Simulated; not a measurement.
Reaction (substitution at a C–Si bond): `C[Si]1(Cl)CN1` + `[OH][Mg][F]` → `C[O][Mg][F]` + `Cl[SiH]1CN1`

Computed with an electronic-structure code on PBE0-D4/def2-TZVP structures; ΔE is electronic, products minus reactants. CBS: MP2 limit from def2 TZ/QZ plus the TZ coupled-cluster correction, frozen cores. DFT in def2-TZVPP. For Mg outer-core shells are correlated without core-valence functions, which leaves a few kJ/mol of doubt a bond. Each species was taken in one conformer, which may not be the lowest.

`C[Si]1(Cl)CN1`:

Cartesian coordinates in Å:
```
C -0.577 0.543 -1.494
Si -0.459 -0.372 0.110
Cl -2.139 -1.510 0.370
C 0.566 0.184 1.507
N 0.982 -1.027 0.712
H -1.481 1.155 -1.524
H -0.614 -0.157 -2.331
H 0.293 1.192 -1.615
H 0.345 -0.025 2.551
H 1.166 1.087 1.377
H 1.916 -1.069 0.338
```

`[OH][Mg][F]`:

Cartesian coordinates in Å:
```
O 0.919 -0.455 0.357
Mg -0.526 0.343 -0.232
F -1.942 1.184 -0.829
H 1.548 -1.072 0.703
```

`C[O][Mg][F]`:

```xyz
7

C    -1.114   -0.301   -0.177
O     0.201    0.055    0.034
Mg    1.872    0.506    0.298
F     3.543    0.957    0.561
H    -1.205   -1.350   -0.492
H    -1.717   -0.181    0.734
H    -1.580    0.315   -0.958
```

`Cl[SiH]1CN1`:

Z-matrix (Å, degrees):
```
Si
C 1 1.820
N 1 1.691 2 50.7
Cl 1 2.045 2 118.3 3 109.1
H 1 1.471 2 128.4 3 -98.9
H 2 1.090 1 116.2 3 -107.1
H 2 1.087 1 125.6 3 100.1
H 3 1.007 1 132.3 2 110.3
```

Is it downhill or uphill in electronic energy at CCSD(T)/CBS, and by how much? (Estimate.)

The calculation gave: Uphill: ΔE = +26.5 kcal/mol.

What do these levels give: PBE0-D4, ωB97M-V, LC-ωPBE, MP2/def2-TZVPP, CCSD(T)/def2-TZVPP, MP2/def2-QZVPP? (Estimate.)

The calculation gave: PBE0-D4 25.9, ωB97M-V 26.3, LC-ωPBE 26.0, MP2/def2-TZVPP 27.8, CCSD(T)/def2-TZVPP 25.7, MP2/def2-QZVPP 28.1 kcal/mol.

Largest T1 diagnostic among the species: 0.012.

The D4 term adds +1.4 kcal/mol with B3LYP and +0.8 kcal/mol with PBE0; it sums over pairs of atoms, weighted by their polarisabilities, and B3LYP, whose exchange is more repulsive, gets the larger term. From BLYP to BHLYP (50 % exact exchange), in def2-TZVPP and without D4, ΔE moves by +1.2 kcal/mol. Leaving LDA and LC-ωPBE aside and taking each functional with its dispersion term where it has one, the values, not all of them listed here, spread over 2.4 kcal/mol, from BLYP-D4 to r2SCAN0-D4. LDA lies +0.9 kcal/mol from PBE without D4.

B3LYP here is the variant with VWN-RPA as its local correlation; programs differ in this.

Wall times of runs on species here (4 to 11 atoms): BLYP-D4/def2-TZVPP single point (4 runs), 0.55 to 2.7 s each; LC-wPBE/def2-TZVPP single point (2 runs), 2.5 to 3.4 s each; B97M-V/def2-TZVPP single point (4 runs), 1.9 to 8 s each; MP2/def2-QZVPP single point (3 runs), 12 to 21 s each; PBE0-D4/def2-TZVP relaxation (4 runs), 7 to 37 s each; PBE0-D4/def2-TZVP vibrational analysis (4 runs), 8 s to 2.6 min each. They ran on 2 to 4 threads of AMD EPYC 7R43 or Intel Xeon Platinum 8259CL (where recorded). Some hosts were shared, and the program was a development build.
